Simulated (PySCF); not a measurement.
# Which basis set comes closest?

Molecule: `InChI=1S/C6H4ClF/c7-5-1-3-6(8)4-2-5/h1-4H`.

Geometry:
| atom | x (Å) | y (Å) | z (Å) |
| --- | --- | --- | --- |
| F1 | -2.001 | 0.221 | -0.094 |
| C2 | -0.674 | 0.147 | -0.036 |
| C3 | 0.070 | 1.321 | 0.013 |
| C4 | 1.459 | 1.243 | 0.071 |
| C5 | 2.082 | -0.005 | 0.079 |
| Cl6 | 3.810 | -0.101 | 0.150 |
| C7 | 1.327 | -1.177 | 0.030 |
| C8 | -0.062 | -1.101 | -0.027 |
| H9 | -0.445 | 2.283 | 0.006 |
| H10 | 2.064 | 2.150 | 0.110 |
| H11 | 1.831 | -2.145 | 0.038 |
| H12 | -0.677 | -2.001 | -0.066 |

Geometry PBE0-D3(BJ)/def2-SVP throughout; GIAO in PySCF 2.14, gas phase, one conformer, non-relativistic; equivalent atoms averaged; functional PBE0.

Reference values (measured; G. Saielli, R. Bini, A. Bagno, Computational 19F NMR. 2. Organic compounds, RSC Adv. 2014, ESI (exp. from Berger-Braun-Kalinowski 1994 and Everett 1995)): δ(F1) = -116.5 ppm vs CFCl3. Computed shifts are taken against CFCl3, calculated as an isolated molecule at each level.

How do the basis sets STO-3G, pcSseg-0, 6-31G, 6-31G*, cc-pVDZ, def2-SVP, pcSseg-1, aug-cc-pVDZ, 6-311+G(2d,p), def2-TZVP, cc-pVTZ, IGLO-III perform against the reference? Times are CPU seconds on shared hosts with different chips, so compare them loosely.

Results:


| basis set | functions | F1 | abs. error F | core-s |
| --- | --- | --- | --- | --- |
| STO-3G | 48 | -10.2 | 106.3 | 3.7 |
| pcSseg-0 | 84 | -107.5 | 9.0 | 6.9 |
| 6-31G | 84 | -121.7 | 5.2 | 7.4 |
| 6-31G* | 124 | -107.2 | 9.3 | 11 |
| cc-pVDZ | 136 | -102.9 | 13.6 | 14 |
| def2-SVP | 136 | -94.2 | 22.3 | 13 |
| pcSseg-1 | 163 | -114.1 | 2.4 | 15 |
| aug-cc-pVDZ | 224 | -114.2 | 2.3 | 32 |
| 6-311+G(2d,p) | 248 | -121.5 | 5.0 | 28 |
| def2-TZVP | 278 | -116.6 | 0.1 | 41 |
| cc-pVTZ | 300 | -112.4 | 4.1 | 48 |
| IGLO-III | 329 | -120.1 | 3.6 | 54 |

For 19F the closest is def2-TZVP (0.1 ppm) and the furthest STO-3G (106.3 ppm). Where a smaller basis beats a larger one, errors probably cancel. One molecule is a small sample, and vibrational and solvent effects are absent from the calculation.

A small basis that lands close on one nucleus may do so by chance; judge by the trend and by all nuclei.
